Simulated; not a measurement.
Consider the substitution at a C–C bond: `CC[SiH2]F` + `S[SiH2][SeH]` → `C[Se][SiH2]S` + `C[SiH2]F`.

Calculated with an electronic-structure code (gas phase, PBE0-D4/def2-TZVP geometries, no zero-point term in ΔE). CCSD(T)/CBS is the MP2 limit (def2-TZVPP, def2-QZVPP) plus CCSD(T) − MP2 in def2-TZVPP, frozen cores. This one scheme is used for every species. DFT in def2-TZVPP. B3LYP here is the variant with VWN-RPA as its local correlation; programs differ in this. For Se outer-core shells are correlated without core-valence functions, which leaves a few kJ/mol of doubt a bond. Scalar relativity is left out up to krypton. One conformer a species, not always the lowest.

(1) Is it downhill or uphill in electronic energy at CCSD(T)/CBS, and by how much? (Best estimate.)

(2) What do these levels give: PBE-D4, B3LYP-D4, ωB97M-V, B2PLYP, PBE, HF/CBS(def2)? (Best estimate.)

Largest T1 diagnostic among the species: 0.010.

## Answers

(1) The calculation gave: Downhill: ΔE = -13.1 kJ/mol.

(2) The program gave: PBE-D4 -14.8, B3LYP-D4 -14.3, ωB97M-V -11.8, B2PLYP -13.7, PBE -13.3, HF/CBS(def2) -6.9 kJ/mol.

In def2-TZVPP, CCSD(T) changes the Hartree–Fock value by −6.0 kJ/mol (the triples alone add −2.1 kJ/mol) and MP2 changes it by −9.8 kJ/mol.

Wall-clock times of runs on species here (7 to 11 atoms): PBE-D4/def2-TZVPP single point (4 runs), 1.8 to 3.1 s each on 2 to 4 threads; PBE0-D4/def2-TZVP vibrational analysis (3 runs), 59 s to 1.9 min each on 2 threads, plus one NVIDIA H100 GPU for one of the runs. They ran on AMD EPYC 7R13 or Arm Neoverse V1. The hosts and some GPUs were shared with other jobs. The program was a development build.
